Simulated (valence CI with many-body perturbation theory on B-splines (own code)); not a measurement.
Bh⁷⁵⁺: calculated level list

Computed by configuration interaction combined with many-body perturbation theory (CI+MBPT): four valence electrons over a frozen Dirac-Fock core [Ar] 3d10, a basis of 11 s, 11 p, 9 d, 7 f, 5 g, 2 h, 1 i functions for each j, with the one-electron correlation potential Σ1 (screened to all orders), the two-electron term Σ2, the three-electron term Σ3, Breit, model QED; selected single and double excitations, second order for the rest (own B-spline code, finite nucleus).

No measured spectrum was set against this ion. As an estimate, large intervals hold to a few tenths of a per cent, small ones and those within an open d or f shell to about a per cent.

Levels 1 to 45 of 75, with energies above the lowest level, (4s^2 4p1/2^2) J=0. "Leading %" is the weight of the configuration and term that name the level; weights of strongly mixed levels are sums over their largest components and can fall short. In the jj column 3d3/2^4 stands for four electrons in 3d with j = 3/2. Lifetimes count E1, E2, E3, M1 and M2 decay at the calculated energies, and are blank where another channel may lead or the interval is too uncertain; long ones can be off by a factor of two.

```tsv
No.	Configuration	Term	J	E (× 10³ cm⁻¹)	Leading %	Lifetime	Second component	Leading jj
1	4s²4p²	³P	0	0.00	67		32 % 4s²4p² ¹S	4s^2 4p1/2^2 (100 %)
2	4s²4p²	³P	1	5818.6	100	481 ps		4s^2 4p1/2 4p3/2 (100 %)
3	4s²4p²	¹D	2	5872.2	66	2.27 ns	34 % 4s²4p² ³P	4s^2 4p1/2 4p3/2 (100 %)
4	4s4p³	³P°	2	7395.3	49	11.8 ps	24 % 4s4p³ ⁵S°	4s 4p1/2^2 4p3/2 (99 %)
5	4s4p³	¹P°	1	7582.6	30	91.8 fs	28 % 4s4p³ ³D°	4s 4p1/2^2 4p3/2 (94 %)
6	4s²4p4d	³F°	2	8036.6	75	15.7 ps	20 % 4s²4p4d ¹D°	4s^2 4p1/2 4d3/2 (100 %)
7	4s²4p4d	³D°	1	8305.0	48	27.8 fs	30 % 4s²4p4d ¹P°	4s^2 4p1/2 4d3/2 (94 %)
8	4s²4p4d	³P°	2	9271.2	48	513 fs	35 % 4s²4p4d ³D°	4s^2 4p1/2 4d5/2 (99 %)
9	4s²4p4d	³F°	3	9289.5	47	627 fs	30 % 4s²4p4d ¹F°	4s^2 4p1/2 4d5/2 (100 %)
10	4s4p²4d	³D	1	9630.8	48	5.50 ps	34 % 4s4p²4d ⁵F	4s 4p1/2^2 4d3/2 (100 %)
11	4s4p²4d	³D	2	9688.4	30	5.36 ps	15 % 4s4p²4d ⁵F	4s 4p1/2^2 4d3/2 (99 %)
12	4s4p²4d	³D	3	10830	38	619 fs	16 % 4s4p²4d ⁵D	4s 4p1/2^2 4d5/2 (98 %)
13	4s4p²4d	³D	2	10940	26	571 fs	24 % 4s4p²4d ³F	4s 4p1/2^2 4d5/2 (99 %)
14	4s²4p4f	³G	3	11611	73	798 fs	19 % 4s²4p4f ¹F	4s^2 4p1/2 4f5/2 (100 %)
15	4s²4p4f	³F	2	11674	31	1.32 ps	22 % 4s²4p4f ¹D	4s^2 4p1/2 4f5/2 (68 %)
16	4s²4p²	³P	2	11768	45	2.14 ps	24 % 4s²4p² ¹D	4s^2 4p3/2^2 (68 %)
17	4s²4p²	¹S	0	11861	67	105 ps	32 % 4s²4p² ³P	4s^2 4p3/2^2 (99 %)
18	4s²4p4f	³D	3	12018	53	1.33 ps	30 % 4s²4p4f ³F	4s^2 4p1/2 4f7/2 (99 %)
19	4s²4p4f	³G	4	12023	42	1.70 ps	32 % 4s²4p4f ¹G	4s^2 4p1/2 4f7/2 (100 %)
20	4s4p³	³D°	2	13136	49	232 fs	45 % 4s4p³ ⁵S°	4s 4p1/2 4p3/2^2 (95 %)
21	4s4p³	³D°	3	13209	31	508 fs	14 % 4s4p²4f ³F°	4s 4p1/2^2 4f5/2 (68 %)
22	4s4p²4f	³F°	2	13211	41	502 fs	29 % 4s4p²4f ⁵G°	4s 4p1/2^2 4f5/2 (94 %)
23	4s4p³	³D°	3	13296	67	327 fs	7 % 4s4p²4f ³F°	4s 4p1/2 4p3/2^2 (67 %)
24	4s4p³	³P°	0	13337	95	122 fs	5 % 4s²4p4d ³P°	4s 4p1/2 4p3/2^2 (95 %)
25	4s4p³	³P°	1	13453	38	68.2 fs	23 % 4s4p³ ³S°	4s 4p1/2 4p3/2^2 (95 %)
26	4s4p³	¹D°	2	13466	69	53.0 fs	14 % 4s4p³ ³D°	4s 4p1/2 4p3/2^2 (90 %)
27	4s4p³	³S°	1	13484	31	41.6 fs	29 % 4s4p³ ³P°	4s 4p1/2 4p3/2^2 (99 %)
28	4s4p²4f	³F°	4	13591	40	1.51 ps	17 % 4s4p²4f ⁵D°	4s 4p1/2^2 4f7/2 (100 %)
29	4s4p²4f	³F°	3	13644	26	1.33 ps	23 % 4s4p²4f ³G°	4s 4p1/2^2 4f7/2 (99 %)
30	4s²4p4d	³D°	2	14082	49	31.1 fs	20 % 4s²4p4d ¹D°	4s^2 4p3/2 4d3/2 (91 %)
31	4s²4p4d	³F°	3	14097	50	48.5 fs	38 % 4s²4p4d ¹F°	4s^2 4p3/2 4d3/2 (98 %)
32	4s²4p4d	³P°	0	14108	95	39.1 fs	5 % 4s4p³ ³P°	4s^2 4p3/2 4d3/2 (95 %)
33	4s²4p4d	³P°	1	14109	53	37.0 fs	37 % 4s²4p4d ³D°	4s^2 4p3/2 4d3/2 (95 %)
34	4p⁴	³P	2	15025	58	65.2 fs	28 % 4p⁴ ¹D	4p1/2^2 4p3/2^2 (86 %)
35	4s²4p4d	³F°	4	15036	99	187 ps		4s^2 4p3/2 4d5/2 (99 %)
36	4s²4p4d	¹D°	2	15116	44	802 fs	43 % 4s²4p4d ³P°	4s^2 4p3/2 4d5/2 (99 %)
37	4p⁴	¹S	0	15139	55	66.9 fs	28 % 4p⁴ ³P	4p1/2^2 4p3/2^2 (83 %)
38	4s²4p4d	³D°	3	15262	66	298 fs	31 % 4s²4p4d ¹F°	4s^2 4p3/2 4d5/2 (98 %)
39	4s²4p4d	¹P°	1	15312	62	446 fs	26 % 4s²4p4d ³P°	4s^2 4p3/2 4d5/2 (98 %)
40	4s4p²4d	⁵D	1	15321	49	1.90 ps	23 % 4s4p²4d ⁵F	4s 4p1/2 4p3/2 4d3/2 (100 %)
41	4s4p²4d	⁵D	0	15325	76	431 fs	12 % 4s4p²4d ³P	4s 4p1/2 4p3/2 4d3/2 (91 %)
42	4s4p²4d	⁵F	2	15330	42	274 fs	16 % 4s4p²4d ³F	4s 4p1/2 4p3/2 4d3/2 (94 %)
43	4s4p²4d	⁵F	3	15368	40	1.22 ps	35 % 4s4p²4d ³F	4s 4p1/2 4p3/2 4d3/2 (99 %)
44	4s4p²4d	³G	4	15486	33	6.49 ps	21 % 4s4p²4d ¹G	4s 4p1/2 4p3/2 4d3/2 (98 %)
45	4s4p²4d	³F	2	15581	61	68.6 fs	11 % 4s4p²4d ³P	4s 4p1/2 4p3/2 4d3/2 (96 %)
```

The ionisation energy to 4s²4p ²P°1/2 of the next ion comes out as 6651.1 eV (NIST: 6650 ± 100 eV (theoretical)). All 75 levels together are meant to be complete up to 17359 × 10³ cm⁻¹.

Timing: the run behind this took 5.2 min of wall time on one thread of Intel Xeon Platinum 8488C (Sapphire Rapids). The host was shared with other jobs.
